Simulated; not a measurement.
Correlation energies from several functionals, in hartree. Species: Rg [Rn] 5f14 6d10 7s1; K [Ar] 4s1; Tl+ [Hg]; Tl+ [Hg]; Zr25+ [Ne] 3s2 3p3. All-electron calculation, non-relativistic Kohn-Sham, exchange-only B88, spin-polarised, spherical densities, point nucleus. Program: a radial shooting solver on a logarithmic mesh with Libxc functionals. Every spin shell is full or empty, so the densities are truly spherical. Functionals are evaluated on that one density, not self-consistently.

\begin{tabular}{lrrrrr}
functional & Rg & K & Tl+ & Tl+ & Zr25+ \\ \hline
PW92 & -12.083 & -1.4878 & -8.3924 & -8.3924 & -1.6475 \\
VWN5 & -12.129 & -1.4946 & -8.4265 & -8.4265 & -1.6543 \\
Wigner & -6.0188 & -0.94690 & -4.3369 & -4.3369 & -0.74938 \\
LYP & -6.1959 & -0.78082 & -4.3716 & -4.3716 & -0.73450 \\
P86 & -8.2080 & -0.83268 & -5.5520 & -5.5520 & -0.87243 \\
TPSS & -7.3389 & -0.73235 & -4.9400 & -4.9400 & -0.64702 \\
SCAN & -7.3992 & -0.72150 & -4.9780 & -4.9780 & -0.65815 \\
r2SCAN & -7.3978 & -0.72849 & -4.9938 & -4.9938 & -0.66486 \\
B95 & -9.1854 & -0.85353 & -6.1347 & -6.1347 & -0.93720 \\
\end{tabular}

Run times: 5 timed runs behind this took 0.17 to 0.54 s of wall time each (median 0.43 s), on one thread (processor not recorded).
